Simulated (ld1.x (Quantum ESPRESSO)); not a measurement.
## Ce (Z = 58): TM pseudisation with LDA (PZ), fully relativistic reference atom.

The input file (ld1.x (Quantum ESPRESSO) 7.5):

```
&input
   title='Ce', zed=58., rel=2, dft='PZ', iswitch=3,
   config='[Xe] 4f1 5d1 6s2 6p0', rel_dist='average',
   nld=7, rlderiv=4.20, eminld=-5.0, emaxld=5.0, deld=0.02
 /
 &inputp
   pseudotype=2, tm=.true., lloc=2,
   nlcc=.false.,
   file_pseudopw='Ce.UPF', file_wfcaegen='ae.wfc', file_wfcncgen='nc.wfc', file_beta='beta', file_chi='chi'
 /
4
5S  1  0   2.00   0.00  1.45  1.45  0.0
5P  2  1   6.00   0.00  2.65  2.65  0.0
4F  4  3   1.00   0.00  1.70  1.70  0.0
5D  3  2   1.00   0.00  3.85  3.85  0.0
 &test
   configts(1)='4f1 5s2 5p6 5d1 6s2 6p0'
 /
```

Command:

```bash
ld1.x < Ce.in > Ce.out
```

The program printed (shortened: banner, matrices, multipoles, cross overlaps and the repeated all-electron block are left out):

```
[... start of the log left out ...]

      Wfc   5P  rcut= 2.624  Using Troullier-Martins method

      Wfc   4F  rcut= 1.715  Using Troullier-Martins method

      Wfc   4F  rcut= 1.715  Using Troullier-Martins method

       Warning: n=2, l=0 expected 1 nodes, found 2
       Setting wfc to zero for this iteration
       (This warning will only be printed once per wavefunction)

     ------------------- End of pseudopotential generation -------------------

     Computing logarithmic derivative in   4.19262

       Warning: n=1, l=0 expected 0 nodes, found 1
       Setting wfc to zero for this iteration
       (This warning will only be printed once per wavefunction)

       Warning: n=2, l=1 expected 0 nodes, found 1
       Setting wfc to zero for this iteration
       (This warning will only be printed once per wavefunction)

       Warning: n=4, l=3 expected 0 nodes, found 1
       Setting wfc to zero for this iteration
       (This warning will only be printed once per wavefunction)

     [... 2 repeated lines left out ...]
       (This warning will only be printed once per wavefunction)

 %%%%%%%%%%%%%%%%%%%%%%%%%%%%%%%%%%%%%%%%%%%%%%%%%%%%%%%%%%%%%%%%%%%%%%%%%%%%%%
     Error in routine run_pseudo (1):
     Errors in PS-KS equation
 %%%%%%%%%%%%%%%%%%%%%%%%%%%%%%%%%%%%%%%%%%%%%%%%%%%%%%%%%%%%%%%%%%%%%%%%%%%%%%

     stopping ...
```

The run stopped because the pseudo-atom solver did not find the valence states with the expected number of nodes, which is the usual sign of a ghost state.

The run took about 1.4 s on one core of a shared server CPU.
